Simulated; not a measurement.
Values are calculated unless marked as measured or tabulated.
Initial-state core-level shifts of neutral polonium when its valence configuration changes from [Hg] 6p4. Level of theory: Dirac Kohn-Sham, BLYP, spin-unpolarised, spherical densities, point nucleus; open shells fill j = l - 1/2 first (a radial shooting solver on a logarithmic mesh with Libxc functionals). Shifts are changes of the shell-averaged eigenvalues in eV (positive: less bound).

valence                          1s       3p       4p       5s
[Xe] 4f14 5d10 6s1 6p5       -2.011   -1.958   -1.959   -1.929
[Xe] 4f13.5 5d10 6s1 6p5.5  -12.749  -14.716  -12.647   -7.316
[Xe] 4f13.5 5d10 6s2 6p4.5  -10.773  -12.793  -10.724   -5.428
[Xe] 4f12.5 5d10 6s2 6p5.5  -32.887  -39.066  -32.547  -16.369
[Xe] 4f13 5d10 6s2 6p5      -21.736  -25.816  -21.575  -10.884
[Xe] 4f12 5d10 6s2 6p6      -44.224  -52.540  -43.636  -21.879
[Xe] 4f14 5d10 6p6           -3.936   -3.830   -3.831   -3.769
[Xe] 4f13.5 5d10 6s1.5 6p5  -11.772  -13.765  -11.696   -6.383
[Xe] 4f14 5d8 6s2 6p6       -12.966  -13.281  -12.967  -11.811

Run times: 10 timed runs behind this needed 0.14 to 0.15 s of wall time each (median 0.15 s), on one thread (processor not recorded).
